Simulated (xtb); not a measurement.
The xtb input:
```
$ xtb mol.xyz --gfn 2 --uhf 1 --opt vtight --json

# file mol.xyz
4

O     -0.94224230    -0.80088852     0.00543102
C      0.02582503     0.00659651    -0.03660833
O      1.25410468    -0.28438415     0.01143935
H     -0.27370020     1.10064670     0.01508190
```

Question: Estimate the dipole moment that GFN2-xTB (xtb) returns for this input.

Answer: 2.44 D

Question: Predict the total energy at the end of the optimisation from GFN2-xTB.

Answer: -10.6992 Eh
